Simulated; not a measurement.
Consider the formal exchange of groups at a C–C bond: `[SiH3]CC([SiH3])Cl` + `[AlH2][SH]` → `[SiH3][CH](Cl)[AlH][SH]` + `C[SiH3]`.

Program: an electronic-structure code. Geometries: PBE0-D4/def2-TZVP. ΔE: electronic, gas phase. CCSD(T)/CBS is the MP2 limit (def2-TZVPP, def2-QZVPP) plus CCSD(T) − MP2 in def2-TZVPP, frozen cores. This one scheme is used for every species. Functionals use def2-TZVPP. B3LYP here is the variant with VWN-RPA as its local correlation; programs differ in this. Each species was taken in one conformer, which may not be the lowest. Close contacts that the SMILES don't draw, and that count in the energies: Al···Cl 2.52 Å in `[SiH3][CH](Cl)[AlH][SH]`.

Is it downhill or uphill in electronic energy at CCSD(T)/CBS, and by how much? (Best estimate.)

The calculation gave: Downhill: ΔE = -63.9 kJ/mol.

What do these levels give: r2SCAN-D4, PBE0-D4, ωB97X-V, ωB97M-V, B3LYP, HF/def2-TZVPP? (An estimate is asked.)

The program gave: r2SCAN-D4 -71.1, PBE0-D4 -64.9, ωB97X-V -60.3, ωB97M-V -65.3, B3LYP -64.8, HF/def2-TZVPP -56.9 kJ/mol.

Largest T1 diagnostic among the species: 0.012.

In def2-TZVPP, CCSD(T) changes the Hartree–Fock value by −6.1 kJ/mol (the triples alone add −1.6 kJ/mol) and MP2 changes it by −7.6 kJ/mol.

Wall-clock time of a run on species here: CCSD(T)/def2-QZVPP single point, 59 s. It ran on 2 threads (processor not recorded). Development build of the program.
